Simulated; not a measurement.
# Worked example: BH2(CH3) + CI4 → BH(CH3)I + CHI3

Species: BH2(CH3), singlet; CI4 `IC(I)(I)I`, singlet; BH(CH3)I, singlet; CHI3 (iodoform) `IC(I)I`, singlet. The partners trade H for I: B–H and C–I bonds give way to B–I and C–H.

Shapes, held fixed at every level: PBE0-D4/def2-TZVP. Programs: an electronic-structure code. The zero-point and thermal change to 298 K, harmonic and unscaled (PBE0-D4/def2-TZVP), is +8.5 kJ/mol.

At CCSD(T)/def2-TZVPP; 1 Eh = 2625.50 kJ/mol:

```
 species   energy (Eh)
BH2(CH3)    -65.797563
     CI4  -1226.563335
BH(CH3)I   -362.386138
    CHI3   -930.038845
```

Question: Work out ΔH(298 K) of the reaction at this level.

Answer: 
1. Products less reactants: (-362.386138) + (-930.038845) − [(-65.797563) + (-1226.563335)] = -0.064085 Eh = -168.3 kJ/mol.
2. With the thermal change: -168.3 + (+8.5) = -159.8 kJ/mol.

Other levels give -194.5 (HF/def2-SVP) to -159.8 kJ/mol (wB97X-V/def2-TZVPP). No measured value is set beside it here. For atoms past krypton def2 sets carry core potentials with scalar relativity. Outer-core shells of I are correlated, in sets that cover them unevenly.

Run times: 28 timed runs behind this (inputs of 5 to 7 atoms) took 0.71 s to 4.3 min of wall time each (median 6.5 s), on 2 to 4 threads of AMD EPYC 7R13 or Arm Neoverse V1 (where recorded), plus one NVIDIA H100 GPU for 3 of the runs. Some hosts and some GPUs were shared, and the program was a development build.
